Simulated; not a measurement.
Starting geometry of a relaxation: C3H6F2 (intended: SMILES C[C@@H](F)CF), force-field geometry of the drawing.

```xyz
11

C      1.1586     0.5062    -0.2365
C      0.0830    -0.5776    -0.2099
F      0.5387    -1.6540     0.5312
C     -1.2191    -0.0603     0.4001
F     -1.7455     0.9553    -0.3785
H      0.8278     1.3659    -0.8573
H      2.0918     0.0942    -0.6754
H      1.3766     0.8610     0.7935
H     -0.1126    -0.9221    -1.2484
H     -1.9579    -0.8878     0.4521
H     -1.0412     0.3191     1.4291
```
Charge 0, spin multiplicity 1.

Method: PBE0-D3(BJ)/def2-TZVP, restricted as run.

After 7 energy evaluations the energy has fallen by 6.12 kJ/mol and the intended bonds are there. The end point (C1): minimum.

Final geometry:
Bonds (Å): C1–C2 1.503, C1–H6 1.092, C1–H7 1.091, C1–H8 1.092, C2–F3 1.390, C2–C4 1.515, C2–H9 1.096, C4–F5 1.380, C4–H10 1.093, C4–H11 1.094; angles (°): C2–C1–H6 109.7, C2–C1–H7 110.6, C2–C1–H8 110.3, H6–C1–H7 108.7, H6–C1–H8 108.7, H7–C1–H8 108.8, C1–C2–F3 109.6, C1–C2–C4 113.6, C1–C2–H9 110.9, F3–C2–C4 106.1, F3–C2–H9 107.2, C4–C2–H9 109.1, C2–C4–F5 109.3, C2–C4–H10 110.3, C2–C4–H11 110.5, F5–C4–H10 108.6, F5–C4–H11 108.6, H10–C4–H11 109.5.

Another start of this set ends 1.07 kJ/mol lower at this level (same bonds; that end against this one: the opposite enantiomer, which by itself changes no energy, in another conformation, F–C–C–F torsions 72° against 175°; C1). Bonds are judged by distance (1.2 times the sum of covalent radii, 1.32 for bridging hydrogen, 1.5 where pieces are held stiffly; atoms across a flat four-ring of two O, N, S or halogen bridges, and doubly bridged s-block atoms, are not joined).
